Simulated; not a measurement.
`C=C[SiH](O)I` and `C=C[Si@H](O)[Si@@H](O)Cl` differ in one atom or group.

PBE0-D4/def2-TZVP geometries, multiplicity 1. Each molecule was computed in one conformer, which needn't be the lowest.

Elements past krypton have def2 core potentials.

```csv
property,`C=C[SiH](O)I`
LUMO energy (B3LYP/def2-TZVPP) / eV,-1.19
HOMO–LUMO gap (ωB97M-V/def2-TZVPP) / eV,10.71
HOMO–LUMO gap (PBE0/def2-TZVPP) / eV,6.55
HOMO energy (PBE/def2-TZVPP) / eV,-6.41
HOMO energy (ωB97M-V/def2-TZVPP) / eV,-9.67
HOMO energy (B3LYP/def2-TZVPP) / eV,-7.29
```

(1) What does the change do to each property? (Best estimate.)

Answers

(1) The calculation gave: 
```csv
property,`C=C[Si@H](O)[Si@@H](O)Cl`,shift
LUMO energy (B3LYP/def2-TZVPP) / eV,-1.06,0.13
HOMO–LUMO gap (ωB97M-V/def2-TZVPP) / eV,10.66,-0.05
HOMO–LUMO gap (PBE0/def2-TZVPP) / eV,6.69,0.14
HOMO energy (PBE/def2-TZVPP) / eV,-6.33,0.08
HOMO energy (ωB97M-V/def2-TZVPP) / eV,-9.63,0.04
HOMO energy (B3LYP/def2-TZVPP) / eV,-7.37,-0.08
```

B3LYP here is the variant with VWN-RPA as its local correlation; programs differ in this.

Spin–orbit coupling is left out; it splits and shifts lone-pair levels of the heavy atoms by tenths of an eV.

Positive LUMOs are unbound, so they and the gaps depend on the basis.

Wall-clock times of runs on species here (10 to 14 atoms): PBE0-D4/def2-TZVPP single point (2 runs), 1.9 to 3 s each on 2 to 4 threads, plus one NVIDIA H100 GPU for one of the runs; PBE0-D4/def2-TZVP vibrational analysis, 2.5 min on 4 threads. They ran on AMD EPYC 7R13 or Arm Neoverse V2. The hosts and some GPUs were shared with other jobs. The program was a development build.
